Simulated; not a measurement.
`FC1=CB1`, relaxed with RKS PBE0-D4/def2-TZVP from a PBE-D4/def2-SVP geometry. The force threshold is 0.005 eV/Å; the program also tests the step.

The species carries charge 0 and has multiplicity 1.

Start:

```xyz
6

F     0.356   -0.465    1.992
C     0.049   -0.185    0.736
C     0.660    0.204   -0.408
B    -0.831   -0.009   -0.439
H     1.638    0.462   -0.841
H    -1.872   -0.007   -1.040
```

| step | energy (eV) | largest force (eV/Å) | largest move (Å) |
| --- | --- | --- | --- |
| 1 | -5493.6597 | 0.690 | 0.000 |
| 2 | -5493.6929 | 0.262 | 0.021 |
| 3 | -5493.6971 | 0.026 | 0.010 |
| 4 | -5493.6971 | 0.009 | 0.000 |
| 5 | -5493.6971 | 0.003 | 0.001 |

End:

```xyz
6

F     0.356   -0.458    1.965
C     0.045   -0.181    0.722
C     0.652    0.202   -0.403
B    -0.822   -0.008   -0.437
H     1.615    0.454   -0.823
H    -1.847   -0.008   -1.024
```

It took 4.6 s on 2 threads of an AMD EPYC 9R45 on a shared host, with 0.23 GiB of host memory at the peak.
